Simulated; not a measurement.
The numbers below are computed, except where a source is named.
Db4+, 101 electrons, occupied as [Rn] 5f14 6d1 (the NIST ground configuration).

Code: a radial shooting solver on a logarithmic mesh with Libxc functionals. Model: Dirac Kohn-Sham, Wu-Cohen GGA, spin-unpolarised, spherical densities, finite nucleus; open shells are shared between the two j in proportion to 2j + 1; Fermi nuclear charge, rms radius 5.96 fm (estimated from 0.836 A^(1/3) + 0.57 fm).

Energy parts (eV):
| part | energy |
|---|---|
| total | -1080671.09 |
| kinetic | 1445253.22 |
| electron-nucleus | -2899100.06 |
| Hartree | 389876.02 |
| exchange-correlation | -16700.26 |

Orbitals (lengths in bohr, moments of r in powers of bohr; <r^-3> diverges for s and p1/2):
| orbital | occ. | eigenvalue (eV) | <r^-3> |
|---|---|---|---|
| 1s1/2 | 2 | -161103.1 | - |
| 2s1/2 | 2 | -31772.97 | - |
| 2p1/2 | 2 | -30856.30 | - |
| 2p3/2 | 4 | -23284.49 | 57780 |
| 3s1/2 | 2 | -8376.345 | - |
| 3p1/2 | 2 | -7938.810 | - |
| 3p3/2 | 4 | -6135.411 | 15220 |
| 3d3/2 | 4 | -5447.858 | 2743 |
| 3d5/2 | 6 | -5115.912 | 1929 |
| 4s1/2 | 2 | -2324.568 | - |
| 4p1/2 | 2 | -2115.931 | - |
| 4p3/2 | 4 | -1615.787 | 4315 |
| 4d3/2 | 4 | -1288.241 | 751.3 |
| 4d5/2 | 6 | -1202.336 | 510.9 |
| 4f5/2 | 6 | -770.9066 | 135.6 |
| 4f7/2 | 8 | -746.3752 | 124.3 |
| 5s1/2 | 2 | -586.8668 | - |
| 5p1/2 | 2 | -497.5124 | - |
| 5p3/2 | 4 | -362.1739 | 1159 |
| 5d3/2 | 4 | -231.6447 | 176.6 |
| 5d5/2 | 6 | -211.9301 | 117.4 |
| 5f5/2 | 6 | -64.5538 | 19.44 |
| 5f7/2 | 8 | -61.1933 | 17.33 |
| 6s1/2 | 2 | -122.7593 | - |
| 6p1/2 | 2 | -94.1724 | - |
| 6p3/2 | 4 | -70.7935 | 187.7 |
| 6d3/2 | 0.4 | -39.1790 | 17.44 |
| 6d5/2 | 0.6 | -37.2716 | 11.32 |

The highest occupied level is 6d5/2 at -37.272 eV. Summed over all electrons, <r^2> = 44.48 bohr^2, which gives a Langevin (diamagnetic) susceptibility term of -35.2 x 10^-6 cm^3/mol. The electron density at the nucleus is 1.876e+07 e/bohr^3. The density falls to 0.001 e/bohr^3 at r = 3.27 bohr. For comparison, the ionisation energy in NIST's Atomic Spectra Database is 43 eV (theoretical). In exact Kohn-Sham theory the highest level is minus the ionisation energy, but local and semilocal functionals leave it too shallow, through self-interaction and a potential that decays too fast; potentials with the right tail come closer.

Run on one thread of a shared host, so times are rough (Arm Neoverse V2): 0.2 s of CPU time, 0.2 s wall, 15 iterations on 2228 mesh points.

Beside tabulated values, note that spin-unpolarised runs miss the spin-polarisation part of the exchange energy of open shells.
